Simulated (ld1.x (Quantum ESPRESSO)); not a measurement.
## neodymium (Nd): PAW pseudisation with PBE, fully relativistic reference atom.

neodymium, PAW, made with ld1.x (Quantum ESPRESSO) 7.5 (PBE, fully relativistic). Core [Kr], reference 4d10 4f3 5s2 5p6 5d0 6s0 6p0 (charge +3). Waves: 5s (bound): rcut 2.00, rcutus 2.25 bohr; 6s (bound, empty): rcut 2.00, rcutus 2.25 bohr; 5p (bound): rcut 2.05, rcutus 2.15 bohr; 6p (bound, empty): rcut 2.05, rcutus 2.15 bohr; 4d (bound): rcut 0.95, rcutus 1.00 bohr; 5d (bound, empty): rcut 0.95, rcutus 1.00 bohr; 4f (bound): rcut 1.20, rcutus 1.30 bohr; 4f channel at -0.95 Ry: rcut 1.20, rcutus 1.30 bohr. Local part: all-electron potential smoothed inside 0.95 bohr (lloc = -1). Core correction: Bessel-smoothed model core, default radius (core density twice the valence density). Augmentation charge: PSQ, radius 0.75 bohr.

Open shells are filled in proportion to 2j + 1 (rel_dist='average').

All-electron outer shells of the reference configuration (PBE, scalar-relativistic, ld1.x):

```csv
shell,level (eV),outermost node (bohr),outermost maximum (bohr)
4s,-333.83,0.31,0.57
4p,-256.75,0.32,0.59
4d,-147.16,0.29,0.62
5s,-67.44,0.72,1.31
5p,-48.05,0.77,1.46
4f,-30.78,–,0.65
5d,-24.12,0.87,1.93
6s,-21.33,1.69,3.06
6p,-16.48,1.94,3.55
```

Is a potential produced?

No. ld1.x (Quantum ESPRESSO) 7.5 stopped with "new_paw_hamiltonian: negative rho": the spherical valence density built from the smooth waves and the augmentation charge turned negative at some radius.

The run behind this lasted 0.74 s of wall time on one thread (processor not recorded).
